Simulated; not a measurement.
Results of a calculation; reference values are marked as such.
Question: Valence configurations of the polonium ion Po3+. Level of theory: scalar-relativistic Kohn-Sham, PBE, spin-polarised, spherical densities, point nucleus; open shells are filled with parallel spins first (spin-orbit coupling, left out, can overturn this in heavy ions) (a radial shooting solver on a logarithmic mesh with Libxc functionals). Order these by energy: [Xe] 4f14 5d9 6s2 6p2; [Xe] 4f14 5d9.5 6s2 6p1.5; [Xe] 4f14 5d10 6s1.5 6p1.5; [Xe] 4f13.5 5d10 6s2 6p1.5; [Xe] 4f12 5d9 6s2 6p4; [Hg] 6p1; [Xe] 4f13.5 5d10 6s1.5 6p2; [Xe] 4f12 5d10 6s2 6p3; [Xe] 4f14 5d10 6s1 6p2; [Xe] 4f13 5d10 6s2 6p2.

Answer: From the lowest, in eV above it: [Hg] 6p1 0.000; [Xe] 4f14 5d10 6s1.5 6p1.5 6.198; [Xe] 4f14 5d10 6s1 6p2 12.037; [Xe] 4f14 5d9.5 6s2 6p1.5 16.057; [Xe] 4f14 5d9 6s2 6p2 32.690; [Xe] 4f13.5 5d10 6s2 6p1.5 88.249; [Xe] 4f13.5 5d10 6s1.5 6p2 94.480; [Xe] 4f13 5d10 6s2 6p2 181.11; [Xe] 4f12 5d10 6s2 6p3 380.98; [Xe] 4f12 5d9 6s2 6p4 426.13. NIST lists [Hg] 6p1 as the ground configuration; this level of theory agrees among the configurations tried. The energies are those of spherical high-spin densities, not of single terms.

Cost: 10 timed runs behind this needed 0.44 to 0.57 s of wall time each (median 0.47 s), on one thread (processor not recorded).
